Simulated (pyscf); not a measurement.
Elementary routes open to Cl–Ga (SMILES [Cl][Ga]) [singlet] + HO–SiH₃ (SMILES O[SiH3]) in the gas phase (singlet surface):
A. H₃Si–O–GaH–Cl (SMILES [SiH3][O][GaH][Cl]) (H–O broken; Ga–O, Ga–H formed)
B. HO–Ga(SiH₃)–Cl (SMILES [OH][Ga]([SiH3])[Cl]) (O–Si broken; Ga–O, Ga–Si formed)

Optimised with ωB97X-D3(BJ)/def2-SVP in PySCF. MP2 and CC: frozen core, UHF for open shells. ΔMP2 is the change of the MP2 total energy from the triple- to the quadruple-zeta basis.

### Question
Rank the routes by free-energy barrier at 900 K, lowest first, for CCSD(T)/def2-TZVPP + ΔMP2(QZVPP) energies (ideal gas, 1 atm, RRHO with modes under 100 cm⁻¹ raised to 100, one conformer, R ln 2 for chiral ones without a mode under 150 cm⁻¹).

### Answer
B (2.56 eV), A (2.85 eV)

Route B is the fastest of these, ahead of the next by 0.28 eV. The most stable products are those of A (ΔG = +0.47 eV), whose barrier is 0.28 eV higher: the kinetic and the thermodynamic product differ. At 298 K B is still the fastest. A: On the reactant side the descent ends in a bound adduct (not fully relaxed), 0.36 eV under the separated species and 2.12 eV under the saddle at ωB97X-D3(BJ)/def2-TZVP. B: On the reactant side the descent ends in a bound adduct, 0.43 eV under the separated species and 1.50 eV under the saddle at ωB97X-D3(BJ)/def2-TZVP. Only these routes are compared; each barrier is that of the saddle found, and lower ones may exist. The CCSD(T) − MP2 part came from the unnamed code, without density fitting, on the same reference. The frozen core leaves the outer d or s,p core shells of the metals and heavy elements correlated in the MP2 and CC values, and def2-TZVPP describes them poorly, which can shift differences by a few kcal/mol. Elements up to Kr have no core potential and no relativistic terms here.
